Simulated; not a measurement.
Relaxation of [Al(OH)2]+ (multiplicity 3). Method: r2SCAN/def2-TZVP, unrestricted.

Input:
```yaml
crystal:
  periodic: [false, false, false]
  atoms:
    - { symbol: Al, position_ang: [0.0251, -0.0648, 0.0001] }
    - { symbol: O, position_ang: [1.2528, 0.0035, -1.0631] }
    - { symbol: H, position_ang: [1.844, 0.5204, -1.6443] }
    - { symbol: O, position_ang: [-1.2489, -0.3233, 1.0152] }
    - { symbol: H, position_ang: [-1.873, -0.1358, 1.6921] }
basis:
  gaussian: { orbitals: def2-TZVP }
hamiltonian:
  xc: r2scan
total_charge: 1
magnetization:
  spin_polarized: true
  initial_magnetization: 2
relax:
  f_tol: 0.004
  max_steps: 150
  escape_saddle: false
```

Output:

```
[...]
the calculation of the forces begins
reference -10714.11201362 eV, -393.7363542147 hartree; 16, 14 occupied and 95, 97 virtual orbitals, 649 factors
relax step   9: F+E_penalty+E_count = -10714.11200024 eV  Δ(F+E_penalty+E_count) = -4.589e-2 eV  max|allowed force component| = 9.656e-1 eV/Å  Δτ_max = 0.1951 Å  (48 SCF iters, accepted)
these checks for a lower state are left out or cut short: starts, cluster_reference, orbital_swaps, neighbouring_geometries, increment
integrals: 0.03 GiB planned
649 factors; their error is unknown
mean field: 0.36 GiB planned
mean field evaluation 192: about -10714.1910 eV, gradient 5.9e-2 eV
mean field -10714.18276933 eV, -393.7389544390 hartree, gradient 5.1e-5 eV, S^2 2.010538; 0 other end points of the search recorded, 0 dependent functions left out
the calculation of the forces begins
reference -10714.18278291 eV, -393.7389549379 hartree; 16, 14 occupied and 95, 97 virtual orbitals, 649 factors
relax step  10: F+E_penalty+E_count = -10714.18276933 eV  Δ(F+E_penalty+E_count) = -7.077e-2 eV  max|allowed force component| = 1.137e0 eV/Å  Δτ_max = 0.1939 Å  (44 SCF iters, accepted)
these checks for a lower state are left out or cut short: starts, cluster_reference, orbital_swaps, neighbouring_geometries, increment
integrals: 0.03 GiB planned
649 factors; their error is unknown
mean field: 0.36 GiB planned
mean field -10714.24962808 eV, -393.7414114526 hartree, gradient 2.4e-5 eV, S^2 2.009702; 0 other end points of the search recorded, 0 dependent functions left out
the calculation of the forces begins
reference -10714.24964156 eV, -393.7414119481 hartree; 16, 14 occupied and 95, 97 virtual orbitals, 649 factors
relax step  11: F+E_penalty+E_count = -10714.24962808 eV  Δ(F+E_penalty+E_count) = -6.686e-2 eV  max|allowed force component| = 6.180e-1 eV/Å  Δτ_max = 0.0844 Å  (44 SCF iters, accepted)
these checks for a lower state are left out or cut short: starts, cluster_reference, orbital_swaps, neighbouring_geometries, increment
integrals: 0.03 GiB planned
649 factors; their error is unknown
mean field: 0.36 GiB planned
mean field -10714.29771464 eV, -393.7431786014 hartree, gradient 1.5e-5 eV, S^2 2.009236; 0 other end points of the search recorded, 0 dependent functions left out
the calculation of the forces begins
reference -10714.29772813 eV, -393.7431790971 hartree; 16, 14 occupied and 95, 97 virtual orbitals, 649 factors
relax step  12: F+E_penalty+E_count = -10714.29771464 eV  Δ(F+E_penalty+E_count) = -4.809e-2 eV  max|allowed force component| = 1.465e0 eV/Å  Δτ_max = 0.1949 Å  (46 SCF iters, accepted)
these checks for a lower state are left out or cut short: starts, cluster_reference, orbital_swaps, neighbouring_geometries, increment
integrals: 0.03 GiB planned
649 factors; their error is unknown
mean field: 0.36 GiB planned
mean field evaluation 224: about -10714.3213 eV, gradient 7.4e-5 eV
mean field -10714.32125537 eV, -393.7440437071 hartree, gradient 2.5e-5 eV, S^2 2.008900; 0 other end points of the search recorded, 0 dependent functions left out
the calculation of the forces begins
reference -10714.32126891 eV, -393.7440442046 hartree; 16, 14 occupied and 95, 97 virtual orbitals, 649 factors
relax step  13: F+E_penalty+E_count = -10714.32125537 eV  Δ(F+E_penalty+E_count) = -2.354e-2 eV  max|allowed force component| = 9.885e-1 eV/Å  Δτ_max = 0.0671 Å  (44 SCF iters, accepted)
these checks for a lower state are left out or cut short: starts, cluster_reference, orbital_swaps, neighbouring_geometries, increment
integrals: 0.03 GiB planned
649 factors; their error is unknown
mean field: 0.36 GiB planned
mean field -10714.37107397 eV, -393.7458745068 hartree, gradient 6.4e-5 eV, S^2 2.008522; 0 other end points of the search recorded, 0 dependent functions left out
the calculation of the forces begins
reference -10714.37108726 eV, -393.7458749954 hartree; 16, 14 occupied and 95, 97 virtual orbitals, 649 factors
relax step  14: F+E_penalty+E_count = -10714.37107397 eV  Δ(F+E_penalty+E_count) = -4.982e-2 eV  max|allowed force component| = 7.530e-1 eV/Å  Δτ_max = 0.1946 Å  (41 SCF iters, accepted)
these checks for a lower state are left out or cut short: starts, cluster_reference, orbital_swaps, neighbouring_geometries, increment
integrals: 0.03 GiB planned
649 factors; their error is unknown
mean field: 0.36 GiB planned
mean field -10714.39489771 eV, -393.7467500132 hartree, gradient 5.2e-5 eV, S^2 2.008458; 0 other end points of the search recorded, 0 dependent functions left out
the calculation of the forces begins
reference -10714.39491080 eV, -393.7467504943 hartree; 16, 14 occupied and 95, 97 virtual orbitals, 649 factors
relax step  15: F+E_penalty+E_count = -10714.39489771 eV  Δ(F+E_penalty+E_count) = -2.382e-2 eV  max|allowed force component| = 1.809e-1 eV/Å  Δτ_max = 0.1088 Å  (40 SCF iters, accepted)
these checks for a lower state are left out or cut short: starts, cluster_reference, orbital_swaps, neighbouring_geometries, increment
integrals: 0.03 GiB planned
649 factors; their error is unknown
mean field: 0.36 GiB planned
mean field -10714.39801516 eV, -393.7468645775 hartree, gradient 2.3e-5 eV, S^2 2.008459; 0 other end points of the search recorded, 0 dependent functions left out
the calculation of the forces begins
reference -10714.39802822 eV, -393.7468650573 hartree; 16, 14 occupied and 95, 97 virtual orbitals, 649 factors
relax step  16: F+E_penalty+E_count = -10714.39801516 eV  Δ(F+E_penalty+E_count) = -3.117e-3 eV  max|allowed force component| = 7.534e-2 eV/Å  Δτ_max = 0.0295 Å  (38 SCF iters, accepted)
these checks for a lower state are left out or cut short: starts, cluster_reference, orbital_swaps, neighbouring_geometries, increment
integrals: 0.03 GiB planned
649 factors; their error is unknown
mean field: 0.37 GiB planned
mean field evaluation 256: about -10714.3983 eV, gradient 2.5e-5 eV
mean field -10714.39834602 eV, -393.7468767362 hartree, gradient 2.5e-5 eV, S^2 2.008441; 0 other end points of the search recorded, 0 dependent functions left out
the calculation of the forces begins
reference -10714.39835904 eV, -393.7468772146 hartree; 16, 14 occupied and 95, 97 virtual orbitals, 649 factors
relax step  17: F+E_penalty+E_count = -10714.39834602 eV  Δ(F+E_penalty+E_count) = -3.309e-4 eV  max|allowed force component| = 1.930e-2 eV/Å  Δτ_max = 0.0202 Å  (39 SCF iters, accepted)
these checks for a lower state are left out or cut short: starts, cluster_reference, orbital_swaps, neighbouring_geometries, increment
integrals: 0.03 GiB planned
649 factors; their error is unknown
mean field: 0.36 GiB planned
mean field -10714.39839733 eV, -393.7468786216 hartree, gradient 1.5e-5 eV, S^2 2.008430; 0 other end points of the search recorded, 0 dependent functions left out
the calculation of the forces begins
reference -10714.39841035 eV, -393.7468791003 hartree; 16, 14 occupied and 95, 97 virtual orbitals, 649 factors
relax step  18: F+E_penalty+E_count = -10714.39839733 eV  Δ(F+E_penalty+E_count) = -5.131e-5 eV  max|allowed force component| = 9.399e-3 eV/Å  Δτ_max = 0.0153 Å  (38 SCF iters, accepted)
these checks for a lower state are left out or cut short: starts, cluster_reference, orbital_swaps, neighbouring_geometries, increment
integrals: 0.03 GiB planned
649 factors; their error is unknown
mean field: 0.36 GiB planned
mean field -10714.39843894 eV, -393.7468801511 hartree, gradient 2.0e-5 eV, S^2 2.008444; 0 other end points of the search recorded, 0 dependent functions left out
the calculation of the forces begins
reference -10714.39845197 eV, -393.7468806296 hartree; 16, 14 occupied and 95, 97 virtual orbitals, 649 factors
relax step  19: F+E_penalty+E_count = -10714.39843894 eV  Δ(F+E_penalty+E_count) = -4.162e-5 eV  max|allowed force component| = 3.146e-3 eV/Å  Δτ_max = 0.0048 Å  (39 SCF iters, accepted)
integrals: 0.03 GiB planned
649 factors; their error is unknown
mean field: 0.36 GiB planned
mean field evaluation 288: about -10714.3984 eV, gradient 1.5e-3 eV
mean field -10714.39843894 eV, -393.7468801511 hartree, gradient 6.0e-5 eV, S^2 2.008444; 3 other end points of the search recorded, 0 dependent functions left out
the calculation of the forces begins
reference -10714.39845197 eV, -393.7468806296 hartree; 16, 14 occupied and 95, 97 virtual orbitals, 649 factors
Total energy: -10714.39845197 eV, -393.7468806296 hartree
Atom 0 at     0.878917    -0.074223     0.972127 Å, force    -0.002082    -0.001307    -0.002816 eV/Å
Atom 1 at     0.926846    -0.103907    -0.771235 Å, force    -0.002550     0.003147     0.001059 eV/Å
Atom 2 at     0.640132     0.464107    -1.504016 Å, force     0.001302    -0.002692     0.002251 eV/Å
Atom 3 at    -0.827774    -0.386155     0.793521 Å, force     0.000536     0.003075    -0.001159 eV/Å
Atom 4 at    -1.618121     0.100178     0.509603 Å, force     0.002794    -0.002223     0.000664 eV/Å
Dipole moment:    -0.011257     0.456853     0.070035 e Å
```

Vibrations at the relaxed geometry, end of the output:

```
integrals: 0.03 GiB planned
649 factors; their error is unknown
mean field: 0.37 GiB planned
mean field -10714.39837976 eV, -393.7468779762 hartree, gradient 2.4e-6 eV, S^2 2.008442; 0 other end points of the search recorded, 0 dependent functions left out
the calculation of the forces begins
reference -10714.39839287 eV, -393.7468784578 hartree; 16, 14 occupied and 95, 97 virtual orbitals, 649 factors
Total energy: -10714.39840943 eV, -393.7468790665 hartree
Atom 0 at     0.878917    -0.074223     0.972127 Å, force    -0.002615    -0.001490    -0.003893 eV/Å
Atom 1 at     0.926846    -0.103907    -0.771235 Å, force    -0.002399     0.003240     0.001981 eV/Å
Atom 2 at     0.640132     0.464107    -1.504016 Å, force     0.001294    -0.002708     0.002191 eV/Å
Atom 3 at    -0.827774    -0.386155     0.793521 Å, force     0.001011     0.003183    -0.000915 eV/Å
Atom 4 at    -1.618121     0.100178     0.509603 Å, force     0.002709    -0.002224     0.000636 eV/Å
Dipole moment:    -0.011263     0.456847     0.070029 e Å
Vibrations: 212.66 241.68 304.03 505.25 510.01 631.52 783.24 3743.52 3762.06 cm⁻¹, zero-point energy 0.662941 eV
```

Outcome: the intended bonds are there, in a shape that is bent, 85°; minimum. At this level the state lies 3.07 eV above the end found at multiplicity 1. <S²> = 2.01. Bonds are judged by distance (1.2 times the sum of covalent radii, 1.32 for bridging hydrogen, 1.5 where pieces are held stiffly; atoms across a flat four-ring of two O, N, S or halogen bridges, and doubly bridged s-block atoms, are not joined).
